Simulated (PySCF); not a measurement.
Isomers of C7H8S. Method: TDDFT CAM-B3LYP/def2-SVPD, vertical, gas phase, core orbitals frozen in the response in PySCF 2.14.0, density-fitted response routines. Geometries: GFN2-xTB; one conformer of each isolated species. Triplets are in the Tamm–Dancoff approximation. 'Strongest' means the level of largest summed f among the lowest 8 singlets; it needn't be the same kind of state in each.

Question: Rank by computed HOMO–LUMO gap, highest first.
A. `CSC=C1C=CC=C1`
B. `SCc1ccccc1`
C. `CC1=CC=C(S)C=C1`
D. `CC#CC(S)C#CC`
E. `C=CCC#CC(C)=S`
F. `C#C[C@]1(C)CCC1=S`

Answer: D (8.87 eV), B (8.48 eV), C (8.02 eV), F (6.69 eV), A (6.54 eV), E (6.20 eV).

```csv
SMILES,gap (eV),f (S1),f (strongest),HOMO (eV),first f ≥ 0.01 (nm),strongest (eV),S1 mainly
CC#CC(S)C#CC,8.87,0.004,0.05,-8.18,209,6.14,H→L (75%)
SCc1ccccc1,8.48,0.015,0.60,-8.00,235,6.92,H→L (41%)
Cc1ccc(S)cc1,8.02,0.015,0.45,-7.38,252,6.70,H→L (84%)
C#C[C@]1(C)CCC1=S,6.69,0.000,0.19,-7.79,239,5.67,H→L (98%)
CSC=C1C=CC=C1,6.54,0.011,0.52,-7.35,361,4.20,H→L (62%)
C=CCC#CC(C)=S,6.20,0.000,0.29,-7.69,277,4.48,H→L (98%)
```

H and L stand for HOMO and LUMO.

- `CC#CC(S)C#CC`: Löwdin shares by element: HOMO sulfur 66%, carbon 25% or more; LUMO sulfur 49%, carbon 27% or more (atoms not listed hold the other 24%).
- `SCc1ccccc1`: Löwdin shares by element: HOMO sulfur 52%, carbon 25% or more (atoms not listed hold the other 22%); LUMO carbon 44% or more, sulfur 16% (atoms not listed hold the other 40%).
- `Cc1ccc(S)cc1`: Löwdin shares by element: HOMO sulfur 37%, carbon 36% or more (atoms not listed hold the other 27%); LUMO carbon 68% or more (atoms not listed hold the other 32%).
- `C#C[C@]1(C)CCC1=S`: S1 has the pattern of n→π* at C=S.
- `CSC=C1C=CC=C1`: Löwdin shares by element: HOMO carbon 49% or more, sulfur 20% (atoms not listed hold the other 31%); LUMO carbon 50% or more, sulfur 11% (atoms not listed hold the other 40%).
- `C=CCC#CC(C)=S`: S1 has the pattern of n→π* at C=S.

Cost: 6 timed runs behind this (TDDFT CAM-B3LYP/def2-SVPD; inputs of 16 atoms) took 52 to 97 s of wall time each (median 81 s), on one thread of Arm Neoverse N1 or Arm Neoverse V1 (where recorded). Some hosts were shared, so the times are rough.
